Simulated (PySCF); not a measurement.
C₈H₆F₂O.
Numbering: `[CH:1]#[C:2][C:3]1=[C:4]([F:5])[C:6](=[O:7])[CH2:8][CH2:9][C@H:10]1[F:11]` (hydrogens: H12 on C1; H13, H14 on C8; H15, H16 on C9; H17 on C10)

The calculation used PBE0-D3(BJ)/def2-SVP geometry optimisation, gas phase in PySCF.

**Question.** Give the optimised bond lengths and angles.

**Answer.** 
```json
{"bond": "C1≡C2", "length (Å)": "1.214"}
{"bond": "C2–C3", "length (Å)": "1.418"}
{"bond": "C3=C4", "length (Å)": "1.353"}
{"bond": "C4–F5", "length (Å)": "1.316"}
{"bond": "C4–C6", "length (Å)": "1.489"}
{"bond": "C6=O7", "length (Å)": "1.207"}
{"bond": "C6–C8", "length (Å)": "1.508"}
{"bond": "C8–C9", "length (Å)": "1.521"}
{"bond": "C9–C10", "length (Å)": "1.513"}
{"bond": "C10–F11", "length (Å)": "1.383"}
{"bond": "C3–C10", "length (Å)": "1.514"}
{"bond": "C1–H12", "length (Å)": "1.075"}
{"bond": "C8–H13", "length (Å)": "1.099"}
{"bond": "C8–H14", "length (Å)": "1.104"}
{"bond": "C9–H15", "length (Å)": "1.100"}
{"bond": "C9–H16", "length (Å)": "1.102"}
{"bond": "C10–H17", "length (Å)": "1.102"}
```

A selection of angles:
```json
{"angle": "C1–C2–C3", "degrees": "177.8"}
{"angle": "C2–C3–C4", "degrees": "121.6"}
{"angle": "C2–C3–C10", "degrees": "118.5"}
{"angle": "C4–C3–C10", "degrees": "119.9"}
{"angle": "C3–C4–F5", "degrees": "121.1"}
{"angle": "C3–C4–C6", "degrees": "124.1"}
{"angle": "F5–C4–C6", "degrees": "114.8"}
{"angle": "C4–C6–O7", "degrees": "120.4"}
{"angle": "C4–C6–C8", "degrees": "115.5"}
{"angle": "O7–C6–C8", "degrees": "124.1"}
{"angle": "C6–C8–C9", "degrees": "112.4"}
{"angle": "C8–C9–C10", "degrees": "111.1"}
{"angle": "C9–C10–F11", "degrees": "109.3"}
{"angle": "C3–C10–C9", "degrees": "112.4"}
{"angle": "C3–C10–F11", "degrees": "108.4"}
```

Torsions: C2–C3–C4–F5 -3° (synperiplanar); C3–C4–C6–O7 178° (antiperiplanar); C4–C6–C8–C9 31° (synclinal); C6–C8–C9–C10 -55° (synclinal); C8–C9–C10–F11 -69° (synclinal); C2–C3–C10–C9 158° (antiperiplanar).

Of the pairs four or more bonds apart, F11···H14 is among the closest relative to their van der Waals radii: 2.66 Å, 99 % of the sum of Bondi's values. The C–C distances run from 1.214 Å (C1≡C2, drawn triple) to 1.521 Å (C8–C9, drawn single), a spread of 0.307 Å. The 2 C–F bonds span 1.316 Å (C4–F5, drawn single) to 1.383 Å (C10–F11, drawn single), a spread of 0.067 Å. The 6-membered ring C3–C4–C6–C8–C9–C10 has internal angles of 111.1° to 124.1°; it is puckered, 0.19 Å rms from its mean plane, widest ring torsion 55°.

Point group: C1 (no symmetry element, even within 0.4 Å). PBE0-D3(BJ)/def2-SVP frequencies: not computed here. The numbers are those of one conformer.

Run time: the PBE0-D3(BJ)/def2-SVP geometry optimisation behind this (17 atoms in its input) needed 5.7 min of wall time on one thread (processor not recorded).
